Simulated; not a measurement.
Coupled-cluster diagnostics for cis-NiCl2(CO)2 (NiC2Cl2O2).

Geometry of the singlet (PBE0-D4/def2-SVP):

| atom | x (Å) | y (Å) | z (Å) |
| --- | --- | --- | --- |
| C1 | -0.997 | 1.179 | -0.242 |
| C2 | -0.330 | -1.498 | 0.303 |
| Cl3 | 2.181 | -1.130 | 0.236 |
| Cl4 | 1.403 | 1.990 | -0.399 |
| Ni5 | 0.420 | 0.101 | -0.019 |
| O6 | -1.884 | 1.866 | -0.384 |
| O7 | -0.793 | -2.508 | 0.506 |

Correlated methods freeze 19 core orbitals; core or outer-core shells of Ni are correlated, in sets that lack core-valence functions. No other spin state of charge 0 was run. Another isomer (singlet) lies 0.22 eV lower at PBE0-D4/def2-TZVP; other spin states weren't run for this one.

Question: Estimate the CCSD(T) correlation energy, the shares of MP2 and (T), T1 and the reference's ⟨S²⟩ for: charge 0, singlet, own geometry in def2-SVP; and the rough time on 4 threads of Arm Neoverse V2 on a shared host.

Answer: 
| state | basis | correlation (eV) | MP2 share (%) | (T) share (%) | T1 | ⟨S²⟩ (pure) | wall time | remarks |
| --- | --- | --- | --- | --- | --- | --- | --- | --- |
| charge 0, singlet, own geometry | def2-SVP | -37.353 | 94.2 | 4.2 | 0.042 | 0.00 (0.00) | 23 s | restricted SCF unstable |
Customary marks for T1 are 0.02 (closed shells), 0.045 (open shells) and about 0.05 (3d metals). T1 exceeds 0.02 in 1 of 1 rows and 0.045 in 0; the higher it lies, the less the single-reference result can be trusted.
